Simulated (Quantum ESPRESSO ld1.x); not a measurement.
Values are calculated unless marked as measured or tabulated.
Pa X, 82 electrons, occupied as [Hg] 6p2 (the NIST ground configuration). Code: ld1.x of Quantum ESPRESSO 7.5. Model: scalar-relativistic Kohn-Sham, LDA (Slater exchange, VWN5 correlation), spin-polarised, spherical densities, point nucleus; open shells are filled with parallel spins first. Some entries of the table are withheld. Estimate them.

orbital,occ.,eigenvalue (Ry),r(max) (bohr)
1s up,1,-8312.22,0.0083
1s down,1,-8312.21,0.0083
2s up,1,-1555.09,0.049
2s down,1,-1555.08,0.049
2p up,3,-1297.95,0.042
2p down,3,-1297.94,0.042
3s up,1,-397.836,0.139
3s down,1,-397.831,0.139
3p up,3,-326.299,0.141
3p down,3,-326.293,0.141
3d up,5,-263.295,0.116
3d down,5,-263.289,0.116
4s up,1,-107.230,0.309
4s down,1,-107.221,0.309
4p up,3,-83.8506,0.329
4p down,3,-83.8410,0.329
4d up,5,-60.0225,0.335
4d down,5,-60.0122,0.335
4f up,7,-34.6256,0.290
4f down,7,-34.6151,0.290
5s up,1,-30.4861,0.645
5s down,1,-30.4639,0.645
5p up,3,-23.2348,0.715
5p down,3,-23.2093,0.715
5d up,5,-15.4951,0.807
5d down,5,-15.4547,0.807
6s up,1,-11.3298,1.32
6s down,1,-11.1891,1.32
6p up,2,(1),1.52
6p down,0,(2),1.51

Answer. 
(1) 6p up eigenvalue (Ry): -9.17349
(2) 6p down eigenvalue (Ry): -9.01384

Cost: the run behind this took 0.87 s on one thread (processor not recorded).
